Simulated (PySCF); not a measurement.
C3H3 (SMILES [CH]=C=C), doublet, geometry from GFN2-xTB.

Input for PySCF:
```python
from pyscf import gto, scf, dft

mol = gto.Mole()
mol.atom = '''
    C     0.001404   -0.018997    0.109188
    C     0.016848   -0.227990    1.310390
    C    -0.015720    0.212717   -1.222609
    H     0.030126   -0.407665    2.343087
    H     0.899848    0.246266   -1.784816
    H    -0.945169    0.367019   -1.740084
'''
mol.basis = 'sto-3g'
mol.charge = 0
mol.spin = 1
mol.verbose = 4
mol.build()

mf = dft.UKS(mol)
mf.xc = 'wb97x'
mf.grids.atom_grid = (99, 590)
mf.grids.prune = None
mf.kernel()
```

Problem. Give the Mulliken (on the basis functions themselves) charges in atom order at the level WB97X/STO-3G run with PySCF.

Solution. C1 -0.04, C2 -0.12, C3 -0.16, H4 0.12, H5 0.10, H6 0.10

Problem. What is the computed dipole moment (WB97X/STO-3G)?

Solution. 0.02 D

Problem. What HOMO energy does WB97X/STO-3G give?

Solution. -6.67 eV

Problem. Give the number of basis functions at the level WB97X/STO-3G.

Solution. 18

Problem. What total energy does WB97X/STO-3G give?

Solution. -114.528157 Ha

Problem. What <S^2> does WB97X/STO-3G give?

Solution. 0.796

These values belong to the state on which the SCF converged, which isn't shown to be the lowest.

Problem. Roughly what does it cost on one core?

Solution. very roughly 17 core-seconds.
